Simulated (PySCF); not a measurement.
**$^{29}$Si chemical shifts**

Equivalent nuclei averaged, no solvent model, single conformer, non-relativistic. GIAO PBE0/pcSseg-1 shieldings; geometry from GFN2-xTB; PySCF 2.14.0 with density-fitted response routines.

Shieldings were converted by a linear fit to measured shifts: $^{29}$Si (scatter 8.9 ppm rms, 25.8 ppm with the 6 outliers that the fit left out vs TMS, solution or neat liquid). A few per cent of atoms miss by over 2 rms, more outside the fitted compound classes.

Q: Give the $^{29}$Si shifts of `CC[Si]1(C(Cl)Cl)CSC1`, `FC(F)(Cl)CCC[SiH3]`, `C[Si@@]1(N)[SiH2][SiH2][Si@H]1N`, `[SiH3]CC12C=CC(C=C1)C=C2`, `[SiH3]N([SiH3])[Si@H]1NC[SiH2]1`, `CO[Si@@H]1CC[C@@H](CC=O)C1`, `C[Si@@]1(N)[SiH2][SiH2][Si@@H]1N`.

A: 
```
                                                  compound                                              environment  δ (ppm)
                                      CC[Si]1(C(Cl)Cl)CSC1              silicon bonded to 4 C, in a 4-membered ring      6.2
                                        FC(F)(Cl)CCC[SiH3]                                 silicon bonded to C, 3 H    -64.5
 [CH3:1][Si@@:2]1([NH2:3])[SiH2:4][SiH2:5][Si@H:6]1[NH2:7]  Si2: silicon bonded to C, N, 2 Si, in a 4-membered ring      9.6
 [CH3:1][Si@@:2]1([NH2:3])[SiH2:4][SiH2:5][Si@H:6]1[NH2:7]  Si6: silicon bonded to N, 2 Si, H, in a 4-membered ring     -6.6
 [CH3:1][Si@@:2]1([NH2:3])[SiH2:4][SiH2:5][Si@H:6]1[NH2:7]   Si4: silicon bonded to 2 Si, 2 H, in a 4-membered ring    -94.9
 [CH3:1][Si@@:2]1([NH2:3])[SiH2:4][SiH2:5][Si@H:6]1[NH2:7]   Si5: silicon bonded to 2 Si, 2 H, in a 4-membered ring   -103.6
                                  [SiH3]CC12C=CC(C=C1)C=C2                                 silicon bonded to C, 3 H    -72.0
    [SiH3:1][N:2]([SiH3:3])[Si@H:4]1[NH:5][CH2:6][SiH2:7]1  Si4: silicon bonded to 2 N, Si, H, in a 4-membered ring    -12.8
    [SiH3:1][N:2]([SiH3:3])[Si@H:4]1[NH:5][CH2:6][SiH2:7]1  Si7: silicon bonded to C, Si, 2 H, in a 4-membered ring    -49.6
    [SiH3:1][N:2]([SiH3:3])[Si@H:4]1[NH:5][CH2:6][SiH2:7]1                     Si1/3: silicon bonded to N, 3 H (×2)    -52.2
                                CO[Si@@H]1CC[C@@H](CC=O)C1        silicon bonded to 2 C, O, H, in a 5-membered ring      7.6
[CH3:1][Si@@:2]1([NH2:3])[SiH2:4][SiH2:5][Si@@H:6]1[NH2:7]  Si2: silicon bonded to C, N, 2 Si, in a 4-membered ring     -3.9
[CH3:1][Si@@:2]1([NH2:3])[SiH2:4][SiH2:5][Si@@H:6]1[NH2:7]  Si6: silicon bonded to N, 2 Si, H, in a 4-membered ring    -13.0
[CH3:1][Si@@:2]1([NH2:3])[SiH2:4][SiH2:5][Si@@H:6]1[NH2:7]   Si4: silicon bonded to 2 Si, 2 H, in a 4-membered ring    -82.7
[CH3:1][Si@@:2]1([NH2:3])[SiH2:4][SiH2:5][Si@@H:6]1[NH2:7]   Si5: silicon bonded to 2 Si, 2 H, in a 4-membered ring   -108.6
```

Cost: 7 timed runs behind this (PBE0/pcSseg-1 NMR shielding; inputs of 17 to 24 atoms) took 37 s to 1.9 min of wall time each (median 68 s), on one thread of various Arm Neoverse and Intel Xeon processors (where recorded). Some hosts were shared with other jobs.
